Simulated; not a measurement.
Computed with an electronic-structure code on PBE0-D4/def2-TZVP structures; ΔE is electronic, products minus reactants. CCSD(T)/CBS adds triple-zeta CCSD(T) − MP2 to the extrapolated MP2 energy (def2 sets, frozen cores). This one scheme is used for every species. Functionals use def2-TZVPP. B3LYP here is the variant with VWN-RPA as its local correlation; programs differ in this. One conformer a species, not always the lowest.

Reaction (ligand exchange at a B–O bond): `FC(F)(F)OBCl` + NH₃ → `NBCl` + `OC(F)(F)F`

```json
{"level": "PBE-D4", "ΔE (kcal/mol)": "-6.0"}
{"level": "ωB97M-V", "ΔE (kcal/mol)": "-5.0"}
{"level": "B3LYP", "ΔE (kcal/mol)": "-5.6"}
{"level": "MP2/def2-TZVPP", "ΔE (kcal/mol)": "-4.7"}
{"level": "CCSD(T)/def2-TZVPP", "ΔE (kcal/mol)": "-4.2"}
{"level": "HF/CBS(def2)", "ΔE (kcal/mol)": "-4.0"}
{"level": "MP2/CBS(def2)", "ΔE (kcal/mol)": "-4.9"}
{"level": "CCSD/CBS(def2)", "ΔE (kcal/mol)": "-4.4"}
```

Task: What does CCSD(T)/CBS give? (Estimate.)

Result: the program gave: -4.3 kcal/mol. The listed levels differ from it by -1.7, -0.7, -1.3, -0.4, 0.1, 0.3, -0.6, -0.1 kcal/mol.

Largest T1 diagnostic among the species: 0.012.

CCSD(T)/CBS has its own doubt, a few kJ/mol and more with outer-core shells, so smaller differences from it don't rank the levels.

Wall-clock times of runs on species here (4 to 8 atoms): PBE-D4/def2-TZVPP single point (4 runs), 1.1 to 3.2 s each; PBE0-D4/def2-TZVP vibrational analysis (3 runs), 7.5 to 80 s each. They ran on 2 threads of AMD EPYC 7R13 (where recorded). Some hosts were shared, so the times are rough. The program was a development build.
